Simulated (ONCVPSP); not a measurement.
**Hardness and transferability of assorted potentials**

Generated with ld1.x 7.5 (TM, RRKJ, ultrasoft, PAW), atompaw 4.2 or ONCVPSP 4.0.1. The cutoff is in Ry: for ld1.x and atompaw files where the sum of valence levels is converged to 10 mRy in a Bessel basis, for ONCV files where the hardest occupied wave has 1 mHa per electron of residual kinetic energy. The error is the largest all-electron minus pseudo excitation energy over each file’s own test configurations (ionisations up to +4, promotions, holes and added fractions of an electron), all of which were solved. The labels leave out finer settings (local radius, basis sizes, second energies), which also bear on the numbers. Spin-polarised tests are not counted. The rows are a selection from randomly drawn settings: files with unsolved tests, undetermined cutoffs or missed reference levels are left out.

A true bound ghost makes a file unfit for plane-wave use even where its test errors are small: the radial tests pick states by their node count and pass the ghost by.

```csv
element,potential,cutoff (Ry),largest error (meV),bound ghosts
Fe,"ONCV, PBEsol, scalar-relativistic, rc 0.85/1.05/1.25 (spd), local smoothed, core correction no, reference 3s2 3p6 3d5, qcut 7.9/14.1/15, projectors 3/2/2",577,+15,s
Ge,"ONCV, PBEsol, scalar-relativistic, rc 1.55/1.55/0.95 (spd), local smoothed, core correction yes, reference 3d10 4s2 4p2, qcut 4/5.4/18, projectors 2/1/2",243,-12,s
Ru,"ONCV, PBE, scalar-relativistic, rc 1.72/1.50/1.70/1.50 (spdf), local smoothed, core correction no, reference 4s2 4p6 4d7 5s1, qcut 8/8.1/9.2/7.6, projectors 2/2/2/2",53,-2.9,none
Rh,"ONCV, PBE, scalar-relativistic, rc 2.60/2.25/2.00/2.75 (spdf), local smoothed, core correction no, reference 4d8 5s0.75, qcut 2.7/3.9/8.8/4.1, projectors 2/3/3/1",47,+28,p
In,"ONCV, LDA (Perdew-Wang 92), fully relativistic, rc 1.55/1.85/1.30 (spd), local smoothed, core correction no, reference 4s2 4p6 4d10 5s1 5p2, qcut 7.3/9.1/12.4, projectors 2/2/1",88,+4.1,none
Dy,"ONCV, Wu-Cohen, scalar-relativistic, rc 2.05/2.60/2.20 (spd), local smoothed, core correction yes, reference 5s2 5p6 5d1 6s1 6p1, qcut 7.6/4.6/4.6, projectors 2/2/1",33,+4.2,none
Er,"ONCV, LDA (Perdew-Wang 92), fully relativistic, rc 1.85/2.00/3.30 (spd), local smoothed, core correction no, reference 5s2 5p6 5d1 6s1.5 6p0.5, qcut 4.9/6.7/5.1, projectors 2/3/2",75,+12,none
Os,"ONCV, PBE, fully relativistic, rc 1.70/1.60/1.55 (spd), local smoothed, core correction yes, reference 5s2 5p6 5d6 6s2, qcut 6.3/7.6/5.7, projectors 2/1/1",43,+48,none
Am,"ONCV, PBE, scalar-relativistic, rc 2.60/2.35/1.40/1.15 (spdf), local smoothed, core correction yes, reference 5d10 5f7 6s2 6p6 7s1, qcut 5.5/7.4/9.9/8.3, projectors 3/1/2/1",390,+69,"s, p, d"
```

(1) Fill in the row for C: ONCV, LDA (Perdew-Zunger), scalar-relativistic, rc 1.25/1.10/1.10 (spd), local p, core correction yes, reference 2s2 2p1, qcut 6.2/8.6/7.4, projectors 1/0/3.

## Answers

(1) cutoff 59 Ry, largest error +87 meV, bound ghosts: none.

Time and hardware: 10 timed runs behind this needed 2.6 to 9.9 s of wall time each (median 5.2 s), on one thread (processor not recorded).
